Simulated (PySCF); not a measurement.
# Spinor energies of Rn⁷⁴⁺ (radon, charge +74)

Start: [Ne] 3s2. Calculated with PySCF 2.14 in an uncontracted even-tempered set (17 s from 9.9 bohr⁻², ratio 2.6; 14 p from 13 bohr⁻², ratio 2.6; 6 d from 13 bohr⁻², ratio 2.8; 4 f from 180 bohr⁻², ratio 2.8): generalised Hartree-Fock with the X2C-1e Hamiltonian and a Gaussian nucleus; spin-orbit coupling (SO) screened by Boettger's factors.

```tsv
spinor shell	electrons	ε, screened SO (eV)	weight of nominal j (screened SO)	rms radius, screened SO (bohr)
1s1/2	2	-106012.3	1.000	0.0169
2s1/2	2	-24851.1	1.000	0.0672
2p1/2	2	-24216.1	1.000	0.0566
3s1/2	2	-10132.7	1.000	0.161
```

(1) Where does 2p3/2 lie, and what is the 2p spin-orbit splitting (screened SO)?

```json
{"quantity": "E (hartree)", "screened SO": "-16279.19139"}
{"quantity": "M_J", "screened SO": "0"}
{"quantity": "⟨J²⟩", "screened SO": "0.000"}
{"quantity": "⟨L²⟩", "screened SO": "0.069"}
{"quantity": "⟨S²⟩", "screened SO": "0.069"}
```

Breit and QED terms are absent; they matter most for the inner s and p1/2 levels.

Densities and radii are taken from the X2C orbitals without a picture-change correction, which distorts them close to the nucleus.

## Answers

(1) At -21384.1 eV, 2832.0 eV above 2p1/2.
